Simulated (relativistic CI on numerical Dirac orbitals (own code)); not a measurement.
Energy levels of Cm LXX

These numbers are calculated, not measured: Dirac-Coulomb-Breit CI, separate exchange-only KLI orbitals for each configuration, model QED (radiative potential, 1s self-energy scaled to tabulated hydrogen-like ionisation energies), unscaled Slater integrals (own radial code, finite nucleus).

CI space (outside the closed core [Ne]): 3s²3p⁶3d⁹, 3s²3p⁵3d¹⁰, 3s3p⁶3d¹⁰, 3s²3p⁶3d⁸4s, 3s²3p⁶3d⁸4p, 3s²3p⁴3d¹⁰4s, 3s²3p⁶3d⁸4d, 3s²3p⁵3d⁹4s, 3s²3p⁶3d⁸4f, 3s²3p⁴3d¹⁰4p, 3s²3p⁴3d¹⁰4d, 3s²3p⁵3d⁹4p, 3s²3p⁶3d⁷4s², 3s3p⁵3d¹⁰4s, 3s²3p⁶3d⁷4s4p, 3s²3p⁵3d⁹4d. Levels of other configurations are missing.

The lowest level is 3s²3p⁶3d⁹ ²D5/2, with 100 % of that term; Hund's rules for 3s²3p⁶3d⁹ give ²D with J = 5/2, in agreement.

| No. | Configuration | Term | J | E (eV) | % | Landé g | Lifetime (s) |
| --- | --- | --- | --- | --- | --- | --- | --- |
| 1 | 3s²3p⁶3d⁹ | ²D | 5/2 | 0.00 | 100 | 1.180 |  |
| 2 | 3s²3p⁶3d⁹ | ²D | 3/2 | 231.87 | 100 | 0.777 | 9.67e-09 |
| 3 | 3s²3p⁵3d¹⁰ | ²P° | 3/2 | 779.50 | 100 | 1.312 | 2.12e-13 |
| 4 | 3s²3p⁵3d¹⁰ | ²P° | 1/2 | 1944.51 | 100 | 0.634 | 2.09e-14 |
| 5 | 3s3p⁶3d¹⁰ | ²S | 1/2 | 2317.43 | 100 | 1.970 | 2.02e-14 |
| 6 | 3s²3p⁶3d⁸4s | ⁴F | 9/2 | 3013.44 | 83 | 1.277 | 1.44e-10 |
| 7 | 3s²3p⁶3d⁸4s | ²F | 7/2 | 3018.01 | 61 | 1.099 | 1.21e-11 |
| 8 | 3s²3p⁶3d⁸4s | ²D | 5/2 | 3027.72 | 48 | 1.338 | 3.58e-11 |
| 9 | 3s²3p⁶3d⁸4s | ²D | 3/2 | 3030.11 | 49 | 1.004 | 1.30e-11 |
| 10 | 3s²3p⁶3d⁸4s | ²S | 1/2 | 3058.42 | 55 | 2.000 | 9.91e-12 |
| 11 | 3s²3p⁶3d⁸4p | ⁴D° | 7/2 | 3167.68 | 45 | 1.250 | 8.77e-12 |
| 12 | 3s²3p⁶3d⁸4p | ²G° | 9/2 | 3169.57 | 41 | 1.128 | 1.21e-11 |
| 13 | 3s²3p⁶3d⁸4p | ²P° | 3/2 | 3181.31 | 30 | 1.272 | 1.19e-11 |
| 14 | 3s²3p⁶3d⁸4p | ²F° | 5/2 | 3182.33 | 39 | 1.069 | 1.19e-11 |
| 15 | 3s²3p⁶3d⁸4p | ²P° | 1/2 | 3211.63 | 65 | 0.651 | 7.58e-12 |
| 16 | 3s²3p⁶3d⁸4s | ⁴F | 7/2 | 3244.79 | 76 | 1.194 | 3.12e-11 |
| 17 | 3s²3p⁶3d⁸4s | ⁴F | 5/2 | 3246.16 | 63 | 0.952 | 2.21e-11 |
| 18 | 3s²3p⁶3d⁸4s | ⁴P | 5/2 | 3258.70 | 49 | 1.289 | 2.52e-11 |
| 19 | 3s²3p⁶3d⁸4s | ⁴P | 3/2 | 3260.00 | 29 | 1.084 | 2.31e-11 |
| 20 | 3s²3p⁶3d⁸4s | ²G | 9/2 | 3264.48 | 83 | 1.128 | 2.59e-11 |
| 21 | 3s²3p⁶3d⁸4s | ²G | 7/2 | 3265.78 | 83 | 0.914 | 1.86e-11 |
| 22 | 3s²3p⁶3d⁸4s | ⁴P | 3/2 | 3266.78 | 63 | 1.538 | 2.17e-11 |
| 23 | 3s²3p⁶3d⁸4s | ²P | 1/2 | 3269.78 | 67 | 1.314 | 1.11e-11 |
| 24 | 3s²3p⁶3d⁸4p | ⁴G° | 7/2 | 3398.73 | 55 | 1.000 | 3.19e-13 |
| 25 | 3s²3p⁶3d⁸4p | ⁴F° | 5/2 | 3400.09 | 38 | 1.100 | 6.62e-14 |
| 26 | 3s²3p⁶3d⁸4p | ²D° | 3/2 | 3412.34 | 25 | 1.180 | 1.64e-13 |
| 27 | 3s²3p⁶3d⁸4p | ²D° | 5/2 | 3414.41 | 28 | 1.066 | 5.15e-14 |
| 28 | 3s²3p⁶3d⁸4p | ²H° | 9/2 | 3417.71 | 62 | 0.978 | 1.22e-11 |
| 29 | 3s²3p⁶3d⁸4p | ⁴P° | 1/2 | 3418.75 | 52 | 1.773 | 1.23e-11 |
| 30 | 3s²3p⁶3d⁸4p | ²F° | 7/2 | 3421.53 | 53 | 1.069 | 3.01e-14 |

Energies count from the lowest computed level; ° marks odd parity; lifetimes are radiative, by E1, M1, E2, M2, E3 decay to levels of this space only.

The mean weight of the leading LS term, summed over parents, in these 30 levels is 61 %, and that of the leading jj configuration (from the same eigenvectors) 100 %, so jj coupling describes them better and the LS labels are nominal.

At this charge energies of transitions that change n are usually good to better than 1 %, and those within a shell (Δn = 0) to a few per cent.

LS names give the leading component of a level, which can be under half, so a name can repeat, a term be missing and a line seem to break the LS rules.

Timing: the run behind this took 0.99 s on one thread (processor not recorded).
